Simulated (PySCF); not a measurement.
A geometry optimisation, step by step.

Species: cis-Ti(OMe2)2F4, C4H12F4O2Ti (singlet state).
Bonds: Ti1–O2, Ti1–F11, Ti1–O12, Ti1–F21, Ti1–F22, Ti1–F23, O2–C3, O2–C4, O12–C13, O12–C14. Hydrogens: H5, H6, H7 on C3; H8, H9, H10 on C4; H15, H16, H17 on C13; H18, H19, H20 on C14.

Computed by this run: PBE0-D3(BJ)/def2-SVP geometry optimisation, gas phase in PySCF; density fitting, grid level 1; the optimiser is geomeTRIC in internal coordinates, started from a GFN2-xTB structure with every atom displaced at random (about 0.03 Å). 5 of its 22 geometries are shown. The frame can shift and turn from step to step; on so coarse a grid that alone can change the energy by a few meV, and forces under 0.02 eV/Å are noise.

Step 0: E = -42383.7477 eV, largest atomic force 8.261 eV/Å
```
atom  x, y, z in Å  |  force x, y, z in eV/Å
Ti1    -0.955   -0.102   -0.996   -4.246   5.744  -0.522
O2     -0.876   -0.089    1.199    0.478   0.755   0.796
C3     -2.034   -0.734    1.776    2.732  -0.411   1.298
C4     -0.365    1.068    1.946   -7.137  -2.602   3.244
H5     -2.206   -1.620    1.156   -0.296   0.073   0.069
H6     -2.857   -0.050    1.818   -0.894   0.464  -0.064
H7     -1.689   -1.047    2.823   -0.803   0.179  -1.036
H8     -1.216    1.830    1.959    1.002  -0.581  -0.050
H9     -0.221    0.780    3.042    0.279   0.109  -1.306
H10     0.406    1.473    1.497    4.576   1.846  -2.658
F11    -0.853   -0.052   -2.702    0.372  -0.102  -1.656
O12     1.217    0.060   -0.827   -0.906   1.058  -0.905
C13     1.705    0.820   -1.942    5.698  -2.640   3.317
C14     1.914   -1.087   -0.512    1.767  -0.217   0.107
H15     1.149    1.633   -2.085   -2.836   3.632  -0.501
H16     1.827    0.227   -2.804   -0.229  -1.099  -1.483
H17     2.809    1.137   -1.639   -1.981  -0.282  -0.603
H18     1.952   -1.777   -1.360   -0.133  -0.349  -0.197
H19     2.986   -0.828   -0.270   -0.702  -0.151   0.075
H20     1.415   -1.554    0.338    0.041  -0.111   0.147
F21    -2.789   -0.027   -0.893    1.410  -0.355   0.180
F22    -0.752    1.612   -0.758    0.573   2.107   0.541
F23    -0.710   -1.682   -0.789    1.235  -7.069   1.205
```

Step 5: E = -42385.6259 eV, largest atomic force 0.201 eV/Å
```
atom  x, y, z in Å  |  force x, y, z in eV/Å
Ti1    -1.072   -0.038   -1.067   -0.081  -0.009  -0.184
O2     -0.924   -0.038    1.181   -0.060   0.102  -0.027
C3     -1.943   -0.754    1.850    0.022  -0.069  -0.013
C4     -0.476    1.107    1.874    0.032   0.016   0.004
H5     -2.140   -1.654    1.257   -0.001  -0.008  -0.001
H6     -2.863   -0.151    1.925    0.004   0.007   0.003
H7     -1.601   -1.042    2.858    0.007   0.009  -0.012
H8     -1.281    1.856    1.969   -0.002  -0.015   0.013
H9     -0.119    0.814    2.875   -0.009   0.015   0.008
H10     0.345    1.538    1.292   -0.009   0.007   0.001
F11    -0.872   -0.052   -2.801    0.057  -0.040   0.025
O12     1.185    0.034   -0.859    0.027  -0.135  -0.111
C13     1.828    0.826   -1.842    0.017   0.047   0.057
C14     1.902   -1.136   -0.520   -0.004   0.026   0.053
H15     1.207    1.716   -1.987    0.012   0.002   0.002
H16     1.914    0.274   -2.792    0.015  -0.009  -0.006
H17     2.829    1.123   -1.486   -0.017  -0.016  -0.011
H18     1.981   -1.817   -1.383    0.013   0.003  -0.005
H19     2.911   -0.862   -0.169   -0.003   0.002  -0.003
H20     1.344   -1.637    0.278    0.013  -0.006  -0.006
F21    -2.814   -0.058   -0.916    0.116   0.047   0.076
F22    -0.735    1.704   -0.826   -0.106   0.011   0.108
F23    -0.749   -1.764   -0.731   -0.044   0.012   0.027
```

Step 10: E = -42385.6509 eV, largest atomic force 0.071 eV/Å
```
atom  x, y, z in Å  |  force x, y, z in eV/Å
Ti1    -1.076    0.008   -1.115    0.041   0.045   0.036
O2     -0.951    0.037    1.144   -0.025  -0.020  -0.005
C3     -1.853   -0.807    1.832    0.007   0.013  -0.005
C4     -0.596    1.198    1.864   -0.009   0.009   0.001
H5     -1.976   -1.709    1.222   -0.008   0.001  -0.004
H6     -2.828   -0.309    1.966   -0.001  -0.001   0.001
H7     -1.438   -1.078    2.817    0.003  -0.003  -0.004
H8     -1.475    1.846    2.026   -0.001  -0.004  -0.002
H9     -0.169    0.912    2.840    0.013   0.002  -0.005
H10     0.142    1.741    1.267   -0.002   0.004   0.003
F11    -0.813   -0.030   -2.839   -0.037  -0.009  -0.006
O12     1.172   -0.033   -0.893    0.001   0.017  -0.011
C13     1.893    0.806   -1.775    0.011  -0.009   0.004
C14     1.865   -1.207   -0.532    0.021  -0.018   0.009
H15     1.300    1.717   -1.904    0.000  -0.001  -0.009
H16     2.039    0.312   -2.750   -0.003   0.004   0.000
H17     2.873    1.057   -1.336   -0.008   0.006   0.005
H18     2.030   -1.855   -1.409   -0.002   0.004   0.000
H19     2.838   -0.942   -0.085   -0.005   0.004   0.005
H20     1.246   -1.743    0.195   -0.005  -0.005  -0.006
F21    -2.812    0.055   -0.963    0.005  -0.002  -0.025
F22    -0.711    1.742   -0.852   -0.001  -0.015   0.018
F23    -0.843   -1.727   -0.741    0.006  -0.021   0.002
```

Step 16: E = -42385.6557 eV, largest atomic force 0.080 eV/Å
```
atom  x, y, z in Å  |  force x, y, z in eV/Å
Ti1    -1.019    0.027   -1.179    0.006  -0.079   0.010
O2     -1.051    0.025    1.090   -0.009   0.003  -0.028
C3     -1.921   -0.886    1.729    0.009   0.002   0.006
C4     -0.745    1.160    1.871    0.004  -0.006   0.007
H5     -2.045   -1.741    1.056   -0.001  -0.002  -0.003
H6     -2.900   -0.415    1.925   -0.004  -0.004  -0.006
H7     -1.480   -1.226    2.681   -0.002   0.003   0.000
H8     -1.660    1.727    2.113   -0.001   0.002  -0.005
H9     -0.252    0.848    2.807   -0.001  -0.002  -0.001
H10    -0.078    1.793    1.279    0.000   0.003   0.001
F11    -0.698    0.010   -2.892    0.006   0.014   0.001
O12     1.217   -0.018   -0.876   -0.010  -0.017   0.015
C13     1.986    0.869   -1.661    0.017   0.018   0.001
C14     1.918   -1.175   -0.472   -0.004   0.019  -0.009
H15     1.362    1.747   -1.861   -0.001  -0.002   0.002
H16     2.280    0.393   -2.612   -0.003   0.001   0.000
H17     2.889    1.177   -1.108    0.001  -0.005   0.002
H18     2.261   -1.750   -1.349   -0.002  -0.003   0.001
H19     2.790   -0.888    0.140    0.002   0.000   0.002
H20     1.226   -1.790    0.109    0.004   0.000   0.005
F21    -2.760    0.061   -1.146   -0.001   0.002   0.017
F22    -0.668    1.753   -0.858    0.001   0.023  -0.007
F23    -0.793   -1.712   -0.808   -0.010   0.030  -0.012
```

Step 21: E = -42385.6559 eV, largest atomic force under 0.02 eV/Å
```
atom  x, y, z in Å  |  force x, y, z in eV/Å
Ti1    -0.998    0.013   -1.211   -0.004   0.015  -0.002
O2     -1.080   -0.007    1.046    0.016  -0.007   0.007
C3     -1.962   -0.925    1.658   -0.005  -0.001  -0.001
C4     -0.780    1.116    1.845   -0.008   0.001  -0.003
H5     -2.061   -1.778    0.979    0.002  -0.001   0.000
H6     -2.949   -0.462    1.827    0.000   0.000  -0.001
H7     -1.545   -1.265    2.620    0.000   0.001   0.000
H8     -1.696    1.685    2.080    0.000   0.000   0.001
H9     -0.302    0.790    2.785   -0.002   0.000   0.001
H10    -0.101    1.754    1.272    0.001   0.000   0.000
F11    -0.641    0.022   -2.918   -0.001  -0.004   0.001
O12     1.230    0.009   -0.838   -0.003  -0.003  -0.001
C13     2.009    0.927   -1.576   -0.001   0.001   0.000
C14     1.941   -1.136   -0.423   -0.001  -0.001  -0.001
H15     1.376    1.797   -1.779    0.000   0.001   0.001
H16     2.345    0.477   -2.526    0.001   0.000   0.001
H17     2.886    1.239   -0.985    0.000   0.000   0.000
H18     2.324   -1.697   -1.293    0.000   0.000   0.000
H19     2.787   -0.838    0.220    0.001   0.000  -0.001
H20     1.244   -1.772    0.131    0.000   0.001   0.001
F21    -2.740    0.019   -1.202    0.002   0.001  -0.003
F22    -0.685    1.745   -0.875    0.001  -0.001  -0.001
F23    -0.748   -1.725   -0.858    0.001  -0.004   0.001
```

Problem. Summarise the path.

Solution. The energy falls by 1.9082 eV from step 0 to step 21; nine tenths of that is first reached at step 1. It rises by more than 0.2 meV at steps 2 and 4. The largest force goes from 8.261 to under 0.02 eV/Å. Among the bonds Ti1–F23 changes most, from 1.612 to 1.791 Å; the atoms move by 0.284 Å rms after alignment.

The cost below is that of the whole optimisation. Hardware: 2 threads of an Intel Xeon Platinum 8259CL at 2.50 GHz, no GPU, on a shared host. Cost: 10 min wall, 23 min CPU, 1.4 GiB resident at most.
